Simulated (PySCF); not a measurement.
Fill in the blanks.

Species: C5H7FO2.
InChI=1S/C5H7FO2/c6-2-1-5-3-7-4-8-5/h1H,2-4H2/b5-1+

Conformer (atom-mapped SMILES and torsion angles): `[F:1][CH2:2]/[CH:3]=[C:4]1\[CH2:5][O:6][CH2:7][O:8]1`: F1–C2–C3–C4 -40°.

| property | level | value |
| --- | --- | --- |
| point group of the GFN2-xTB geometry | GFN2-xTB | C1 |
| rotational constants A, B, C of the GFN2-xTB geometry | GFN2-xTB | 4.868, 1.324, 1.098 GHz |
| dipole moment | B3LYP/def2-SVPD | ? |
| HOMO energy | B3LYP/def2-SVPD | ? |
| LUMO energy | B3LYP/def2-SVPD | ? |
| lowest singlet excitation | TDDFT B3LYP/def2-SVPD | 5.95 eV (208 nm, f = 0.080) |
| strongest line among the 8 lowest singlet transitions | TDDFT B3LYP/def2-SVPD | ? |
| lowest triplet excitation (Tamm–Dancoff) | TDA B3LYP/def2-SVPD | ? |
| static isotropic polarisability | B3LYP/def2-SVPD | 68.7 au |
| electronic spatial extent ⟨r²⟩ about the centre of nuclear charge | B3LYP/def2-SVPD | 1026 bohr² |
| largest of the computed one-bond spin–spin couplings (means over like bonds) | B3LYP/pcJ-1, spin–dipole term left out for some pairs | 19F–13C -219.0, 13C–1H +171.1 (×2), 13C–1H +165.3, 13C–1H +159.6 (×2), 13C–1H +154.9 (×2), 13C–13C +98.5, 13C–13C +53.2, 13C–13C +43.6 Hz |

Gas-phase values; electronic properties from PySCF, density fitting. One conformer (not necessarily the lowest) at the GFN2-xTB geometry, without solvent, vibrations or thermal averaging.

Question: What is the HOMO energy?

Answer: -6.56 eV.

Question: The strongest line among the 8 lowest singlet transitions?

Answer: S2 at 6.23 eV (199 nm, f = 0.199).

Question: What is the dipole moment?

Answer: 0.81 D.

Question: What is the lowest triplet excitation (Tamm–Dancoff)?

Answer: 4.05 eV.

Question: Give the LUMO energy.

Answer: -0.17 eV.

The principal polarisabilities are 52.2, 62.6 and 91.2 au; their mean is the isotropic value. The dipole matches unit charges of opposite sign 0.17 Å apart (1 e·Å = 4.8032 D). With B = h/(8π²I), that is 505.379 GHz u Å² over I, the principal moments of inertia are 103.8, 381.6 and 460.1 u Å² (most abundant isotopes). In wavenumbers S1 is 48000 cm⁻¹ (1 eV = 8065.54 cm⁻¹).

Wall time of the runs with 15 atoms in the input: TDDFT B3LYP/def2-SVPD, 74 s; B3LYP/pcJ-1 indirect spin-spin coupling, 2.1 min. They ran on one thread (processor not recorded). Each time covers all that its run computed.
